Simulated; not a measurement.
Md V, 97 electrons, occupied as [Rn] 5f11. Method: Dirac Kohn-Sham, SOGGA, spin-unpolarised, spherical densities, finite nucleus; open shells fill j = l - 1/2 first; Fermi nuclear charge, rms radius 5.89 fm (estimated from 0.836 A^(1/3) + 0.57 fm); computed with a radial shooting solver on a logarithmic mesh with Libxc functionals.

Unscreened Slater integrals over Kohn-Sham orbitals (cm^-1). Large and small components are both included.

| integral | value |
|---|---|
| F0(5f7/2,5f7/2) | 196380 |
| F2(5f7/2,5f7/2) | 98075 |
| F4(5f7/2,5f7/2) | 64296 |
| F6(5f7/2,5f7/2) | 47314 |
| F0(5f7/2,5f5/2) | 198890 |
| F2(5f7/2,5f5/2) | 99350 |
| F4(5f7/2,5f5/2) | 65161 |
| G2(5f7/2,5f5/2) | 99170 |
| G4(5f7/2,5f5/2) | 65064 |
| G6(5f7/2,5f5/2) | 47897 |
| F0(5f7/2,6p3/2) | 147060 |
| F2(5f7/2,6p3/2) | 61990 |
| G2(5f7/2,6p3/2) | 36198 |
| G4(5f7/2,6p3/2) | 27467 |
| F0(5f7/2,6p1/2) | 165320 |
| G4(5f7/2,6p1/2) | 39756 |
| F0(5f5/2,5f5/2) | 201510 |
| F2(5f5/2,5f5/2) | 100760 |
| F4(5f5/2,5f5/2) | 66137 |
| F0(5f5/2,6p3/2) | 147970 |
| F2(5f5/2,6p3/2) | 61216 |
| G2(5f5/2,6p3/2) | 34381 |
| G4(5f5/2,6p3/2) | 26299 |
| F0(5f5/2,6p1/2) | 166640 |
| G2(5f5/2,6p1/2) | 52444 |
| F0(6p3/2,6p3/2) | 127620 |
| F2(6p3/2,6p3/2) | 70253 |
| F0(6p3/2,6p1/2) | 136840 |
| G2(6p3/2,6p1/2) | 68526 |
| F0(6p1/2,6p1/2) | 149640 |

Timing: the run behind this needed 0.15 s on one thread (processor not recorded).
